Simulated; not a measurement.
Abstraction of Br: C2H3BrF2 + C3H5 → C2H3F2 + C3H5Br

Species: C2H3BrF2 (2-bromo-1,1-difluoroethane) `FC(F)CBr`, singlet; C3H5 `[CH2]C=C`, doublet; C2H3F2 `[CH2]C(F)F`, doublet; C3H5Br (allyl bromide) `C=CCBr`, singlet. A radical takes Br: the energy is the difference in strength between two C–Br bonds in different surroundings.

Shapes, held fixed at every level: PBE0-D4/def2-TZVP. Flexible molecules stand in one conformer, not always the lowest. Programs: an electronic-structure code. Electronic energies: no zero-point or thermal term.

(1) Estimate ΔE of this reaction.

Answers

(1) B2PLYP/def2-TZVPP gives ΔE = +53.1 kJ/mol; the levels span +53.1 to +63.1. The median of the levels is +58.6. No measured value is set beside it here. Spin contamination: C3H5 (⟨S²⟩ up to 0.95). Open shells run unrestricted. Relativity is left out for Br. Outer-core shells of Br are correlated, in sets that cover them unevenly. B2PLYP/def2-TZVPP lies outside the range of all other levels here, so it shouldn't be taken on trust.

```tsv
level	kind	ΔE (kJ/mol)
HF/def2-TZVPP	Hartree–Fock	+63.1
r2SCAN-D4/def2-TZVPP	meta-GGA	+61.2
B3LYP-D4/def2-TZVPP	global hybrid	+58.5
PBE0-D4/def2-TZVPP	global hybrid	+58.6
wB97M-V/def2-TZVPP	range-separated hybrid	+58.2
wB97X-V/def2-TZVPP	range-separated hybrid	+59.6
B2PLYP/def2-TZVPP	double hybrid	+53.1
```

Time and hardware: 31 timed runs behind this (inputs of 7 to 9 atoms) needed 1.6 s to 2.7 min of wall time each (median 4.7 s), on 2 to 4 threads of various AMD EPYC, Arm Neoverse and Intel Xeon processors (where recorded), plus one NVIDIA H100 GPU for one of the runs. Some hosts and some GPUs were shared, and the program was a development build.
